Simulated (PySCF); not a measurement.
C₆H₁₃Te, charge +1, singlet, at a GFN2-xTB geometry (a state made from the parent by changing its charge) (all electrons, no relativity); R2SCAN/STO-3G (PySCF).

The PySCF input:
```python
from pyscf import gto, scf, dft

mol = gto.M(
    atom='''
C     1.656399   -0.539508   -1.067834
C     2.013942   -0.055649    0.260025
C     2.103201   -0.954311    1.444128
Te    0.003127    0.711603   -0.378160
C    -1.287418   -0.941309    0.396203
C    -2.384156   -1.200524   -0.620753
C    -1.823214   -0.557548    1.762565
H     2.157138   -0.114945   -1.928056
H     1.382232   -1.581805   -1.175683
H     2.676045    0.804293    0.296940
H     1.429881   -1.805318    1.380462
H     1.929745   -0.414801    2.373355
H     3.123392   -1.340752    1.485924
H    -0.619996   -1.805497    0.465087
H    -2.988653   -2.040438   -0.281764
H    -1.975394   -1.452658   -1.599184
H    -3.041751   -0.338887   -0.723623
H    -1.020174   -0.365128    2.473164
H    -2.426661   -1.377317    2.149166
H    -2.460936    0.322976    1.702551
''',
    basis='sto-3g',
    charge=1,
    spin=0,
    verbose=4,
)

mf = dft.RKS(mol)
mf.xc = 'r2scan'
mf.kernel()
```

What the program printed (banner, timings and long lists left out):

```
PySCF version 2.14.0

[INPUT] verbose = 4
[INPUT] num. atoms = 20
[INPUT] num. electrons = 100
[INPUT] charge = 1
[INPUT] spin (= nelec alpha-beta = 2S) = 0
[INPUT] symmetry False subgroup None
[INPUT] Mole.unit = angstrom
[INPUT] Symbol           X                Y                Z      unit          X                Y                Z       unit  Magmom
[INPUT]  1 C      1.656399000000  -0.539508000000  -1.067834000000 AA    3.130140463003  -1.019522362012  -2.017913806499 Bohr   0.0
[INPUT]  2 C      2.013942000000  -0.055649000000   0.260025000000 AA    3.805798810759  -0.105161369106   0.491376035540 Bohr   0.0
[INPUT]  3 C      2.103201000000  -0.954311000000   1.444128000000 AA    3.974473874911  -1.803386427660   2.729006408816 Bohr   0.0
[INPUT]  4 Te     0.003127000000   0.711603000000  -0.378160000000 AA    0.005909173592   1.344734779419  -0.714618831266 Bohr   0.0
[INPUT]  5 C     -1.287418000000  -0.941309000000   0.396203000000 AA   -2.432867427835  -1.778816208588   0.748715159731 Bohr   0.0
[INPUT]  6 C     -2.384156000000  -1.200524000000  -0.620753000000 AA   -4.505401878239  -2.268661565967  -1.173053161002 Bohr   0.0
[INPUT]  7 C     -1.823214000000  -0.557548000000   1.762565000000 AA   -3.445375126473  -1.053613021299   3.330765126744 Bohr   0.0
[INPUT]  8 H      2.157138000000  -0.114945000000  -1.928056000000 AA    4.076400032892  -0.217214569388  -3.643497792824 Bohr   0.0
[INPUT]  9 H      1.382232000000  -1.581805000000  -1.175683000000 AA    2.612039920610  -2.989178232468  -2.221718879307 Bohr   0.0
[INPUT] 10 H      2.676045000000   0.804293000000   0.296940000000 AA    5.056992147012   1.519893493905   0.561135275428 Bohr   0.0
[INPUT] 11 H      1.429881000000  -1.805318000000   1.380462000000 AA    2.702083480719  -3.411556587748   2.608695105369 Bohr   0.0
[INPUT] 12 H      1.929745000000  -0.414801000000   2.373355000000 AA    3.646689540249  -0.783860286196   4.484990946367 Bohr   0.0
[INPUT] 13 H      3.123392000000  -1.340752000000   1.485924000000 AA    5.902355459658  -2.533654080963   2.807989401918 Bohr   0.0
[INPUT] 14 H     -0.619996000000  -1.805497000000   0.465087000000 AA   -1.171622638326  -3.411894848724   0.878887054096 Bohr   0.0
[INPUT] 15 H     -2.988653000000  -2.040438000000  -0.281764000000 AA   -5.647735651360  -3.855868994155  -0.532456791762 Bohr   0.0
[INPUT] 16 H     -1.975394000000  -1.452658000000  -1.599184000000 AA   -3.732953648109  -2.745125772658  -3.022019782786 Bohr   0.0
[INPUT] 17 H     -3.041751000000  -0.338887000000  -0.723623000000 AA   -5.748076329122  -0.640403617175  -1.367449287436 Bohr   0.0
[INPUT] 18 H     -1.020174000000  -0.365128000000   2.473164000000 AA   -1.927849459402  -0.689991920410   4.673602621134 Bohr   0.0
[INPUT] 19 H     -2.426661000000  -1.377317000000   2.149166000000 AA   -4.585724687163  -2.602751916708   4.061335136227 Bohr   0.0
[INPUT] 20 H     -2.460936000000   0.322976000000   1.702551000000 AA   -4.650495050083   0.610336184808   3.217355103104 Bohr   0.0

nuclear repulsion = 712.534310967913
number of shells = 42
number of NR pGTOs = 210
number of NR cGTOs = 70
basis = sto-3g
ecp = {}

******** <class 'pyscf.dft.rks.RKS'> ********
method = RKS
initial guess = minao
damping factor = 0
level_shift factor = 0
DIIS = <class 'pyscf.scf.diis.CDIIS'>
diis_start_cycle = 1
diis_space = 8
diis_damp = 0
SCF conv_tol = 1e-09
SCF conv_tol_grad = None
SCF max_cycles = 50
direct_scf = True
direct_scf_tol = 1e-13
XC library pyscf.dft.libxc version 7.1.2
    S. Lehtola, C. Steigemann, M. J. T. Oliveira, and M. A. L. Marques,  SoftwareX 7, 1–5 (2018)
XC functionals = r2scan
    J. W. Furness, A. D. Kaplan, J. Ning, J. P. Perdew, and J. Sun,  J. Phys. Chem. Lett. 11, 8208–8215 (2020)
    J. W. Furness, A. D. Kaplan, J. Ning, J. P. Perdew, and J. Sun,  J. Phys. Chem. Lett. 11, 9248–9248 (2020)
    J. W. Furness, A. D. Kaplan, J. Ning, J. P. Perdew, and J. Sun,  J. Phys. Chem. Lett. 11, 8208–8215 (2020)
    J. W. Furness, A. D. Kaplan, J. Ning, J. P. Perdew, and J. Sun,  J. Phys. Chem. Lett. 11, 9248–9248 (2020)
radial grids:
    Treutler-Ahlrichs [JCP 102, 346 (1995); DOI:10.1063/1.469408] (M4) radial grids

becke partition: Becke, JCP 88, 2547 (1988); DOI:10.1063/1.454033
pruning grids: <function nwchem_prune>
grids dens level: 3
symmetrized grids: False
atomic radii adjust function: <function treutler_atomic_radii_adjust>
small_rho_cutoff = 0
Set gradient conv threshold to 3.16228e-05
Initial guess from minao.
tot grids = 234176
init E= -6763.55816154664
  HOMO = -0.507898902930335  LUMO = -0.269485681777947  gap/eV = 6.48755
cycle= 1 E= -6782.6075812068  delta_E=  -19  |g|= 0.479  |ddm|= 5.35
  HOMO = -0.305794910347941  LUMO = -0.151627307730461  gap/eV = 4.19511
cycle= 2 E= -6782.25768757714  delta_E= 0.35  |g|= 0.985  |ddm|= 3.11
  HOMO = -0.364781985185488  LUMO = -0.144001819514989  gap/eV = 6.00773
cycle= 3 E= -6782.74414577875  delta_E= -0.486  |g|= 0.135  |ddm|= 2.07
  HOMO = -0.395412174481276  LUMO = -0.182964984551058  gap/eV = 5.78098
cycle= 4 E= -6782.75070428809  delta_E= -0.00656  |g|= 0.0431  |ddm|= 0.294
  HOMO = -0.395489374996823  LUMO = -0.181490724483382  gap/eV = 5.82320
cycle= 5 E= -6782.75123653474  delta_E= -0.000532  |g|= 0.0185  |ddm|= 0.0932
  HOMO = -0.394619647626163  LUMO = -0.181346238869831  gap/eV = 5.80347
cycle= 6 E= -6782.75136008337  delta_E= -0.000124  |g|= 0.00166  |ddm|= 0.0305
  HOMO = -0.394470899275403  LUMO = -0.181265301064191  gap/eV = 5.80162
cycle= 7 E= -6782.751361306  delta_E= -1.22e-06  |g|= 0.000443  |ddm|= 0.00368
  HOMO = -0.394482223016148  LUMO = -0.181291932220039  gap/eV = 5.80120
cycle= 8 E= -6782.75136136634  delta_E= -6.03e-08  |g|= 0.000123  |ddm|= 0.000734
  HOMO = -0.394486392503991  LUMO = -0.181298589271565  gap/eV = 5.80114
cycle= 9 E= -6782.75136137081  delta_E= -4.47e-09  |g|= 4.86e-05  |ddm|= 0.000225
  HOMO = -0.394485729763457  LUMO = -0.18129923292178  gap/eV = 5.80110
cycle= 10 E= -6782.75136137169  delta_E= -8.79e-10  |g|= 4.67e-06  |ddm|= 7.71e-05
  HOMO = -0.394485454677642  LUMO = -0.181300432506463  gap/eV = 5.80106
Extra cycle  E= -6782.75136137166  delta_E= 2.82e-11  |g|= 9.4e-06  |ddm|= 2.69e-05
converged SCF energy = -6782.75136137166
```
